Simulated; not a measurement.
The fermium ion Fm44+, 56 electrons, occupied as [Kr] 4d10 4f10. Method: scalar-relativistic Kohn-Sham, r2SCAN, spin-polarised, spherical densities, finite nucleus; open shells are filled with parallel spins first (spin-orbit coupling, left out, can overturn this in heavy ions); meta-GGA in the generalised Kohn-Sham scheme; Fermi nuclear charge, rms radius 5.89 fm (estimated from 0.836 A^(1/3) + 0.57 fm); computed with a radial shooting solver on a logarithmic mesh with Libxc functionals.

Radial electron density D(r) = 4 pi r^2 rho(r):

| r (bohr) | D(r) (e/bohr) | spin D(r) |
|---|---|---|
| 0.0008095 | 26.87 | -0.000210 |
| 0.0009127 | 31.06 | -0.000242 |
| 0.001029 | 35.80 | -0.000277 |
| 0.00116 | 41.13 | -0.000317 |
| 0.001308 | 47.08 | -0.000360 |
| 0.001475 | 53.67 | -0.000407 |
| 0.001663 | 60.90 | -0.000458 |
| 0.001875 | 68.75 | -0.000513 |
| 0.002114 | 77.17 | -0.000570 |
| 0.002384 | 86.08 | -0.000629 |
| 0.002688 | 95.33 | -0.000690 |
| 0.00303 | 104.7 | -0.000751 |
| 0.003417 | 114.0 | -0.000811 |
| 0.003852 | 123.0 | -0.000871 |
| 0.004343 | 131.1 | -0.000930 |
| 0.004897 | 138.1 | -0.000992 |
| 0.005521 | 143.6 | -0.00106 |
| 0.006225 | 147.2 | -0.00115 |
| 0.007019 | 148.7 | -0.00126 |
| 0.007914 | 148.0 | -0.00143 |
| 0.008923 | 145.3 | -0.00167 |
| 0.01006 | 141.0 | -0.00202 |
| 0.01134 | 136.0 | -0.00252 |
| 0.01279 | 131.5 | -0.00319 |
| 0.01442 | 128.7 | -0.00407 |
| 0.01626 | 129.2 | -0.00514 |
| 0.01833 | 133.9 | -0.00633 |
| 0.02067 | 143.1 | -0.00752 |
| 0.02349 | 157.4 | -0.00850 |
| 0.02649 | 172.8 | -0.00867 |
| 0.02986 | 187.4 | -0.00740 |
| 0.03367 | 197.6 | -0.00349 |
| 0.03796 | 200.8 | 0.00517 |
| 0.0428 | 195.9 | 0.0225 |
| 0.04826 | 184.5 | 0.0559 |
| 0.05441 | 170.8 | 0.119 |
| 0.06135 | 160.6 | 0.237 |
| 0.06917 | 158.6 | 0.450 |
| 0.07799 | 166.3 | 0.820 |
| 0.08794 | 179.8 | 1.43 |
| 0.09915 | 191.0 | 2.38 |
| 0.1118 | 191.6 | 3.78 |
| 0.126 | 177.7 | 5.66 |
| 0.1421 | 153.3 | 8.01 |
| 0.1602 | 128.7 | 10.6 |
| 0.1807 | 114.2 | 13.3 |
| 0.2037 | 113.9 | 15.4 |
| 0.2297 | 122.1 | 16.5 |
| 0.259 | 127.3 | 16.1 |
| 0.292 | 120.3 | 14.3 |
| 0.3292 | 99.27 | 11.4 |
| 0.3712 | 70.44 | 8.09 |
| 0.4185 | 42.45 | 5.04 |
| 0.4718 | 21.49 | 2.71 |
| 0.532 | 9.013 | 1.24 |
| 0.5998 | 3.084 | 0.468 |
| 0.6763 | 0.8451 | 0.144 |
| 0.7625 | 0.1814 | 0.0347 |
| 0.8597 | 0.02971 | 0.00638 |
| 0.9694 | 0.003605 | 0.000862 |

D(r) has 4 maxima, at r = 0.00719, 0.0374, 0.106, 0.259 bohr, and minima at 0.0151, 0.0665, 0.193 bohr, inside which lie 1.82, 10.73, 30.49 electrons.

Run time: the run behind this took 0.19 s (wall time) on one thread (processor not recorded).
